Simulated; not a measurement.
Task: Isoelectronic series with 73 electrons, each ion in its NIST ground configuration. Method: scalar-relativistic Kohn-Sham, LDA (Slater exchange, Perdew-Wang correlation), spin-polarised, spherical densities, finite nucleus; open shells are filled with parallel spins first (spin-orbit coupling, left out, can overturn this in heavy ions); Fermi nuclear charge, rms radius of each element as measured or else 0.836 A^(1/3) + 0.57 fm; computed with a radial shooting solver on a logarithmic mesh with Libxc functionals. Total energies (hartree) and mean radii <r> (bohr) (* marks an orbital that is empty in some or all of the ions):

ion        configuration  E (hartree)  5d down*   5d up  4f down   4f up
Ta     [Xe] 4f14 5d3 6s2  -15593.1192     2.341   2.211   0.6374  0.6414
Re2+       [Xe] 4f14 5d5  -16678.9977     1.800   1.770   0.5782  0.5825
Ir4+       [Xe] 4f14 5d5  -17810.4528     1.486   1.477   0.5323  0.5354
Au6+       [Xe] 4f14 5d5  -18987.9542     1.301   1.298   0.4950  0.4974
Tl8+       [Xe] 4f14 5d5  -20212.2532     1.171   1.169   0.4638  0.4656
Bi10+      [Xe] 4f14 5d5  -21484.2222     1.071   1.070   0.4369  0.4384
At12+      [Xe] 4f14 5d5  -22804.9118    0.9909  0.9902   0.4135  0.4147
Fr14+      [Xe] 4f14 5d5  -24174.9942    0.9238  0.9235   0.3929  0.3938
Ac16+      [Xe] 4f14 5d5  -25596.4742    0.8668  0.8666   0.3744  0.3752

Estimate the row of Pa18+ ([Xe] 4f14 5d5).

Result: E (hartree) -27070.0402; 5d down* 0.8173; 5d up 0.8172; 4f down 0.3578; 4f up 0.3585.

Time and hardware: 10 timed runs behind this took 0.25 to 0.29 s of wall time each (median 0.26 s), on one thread (processor not recorded).
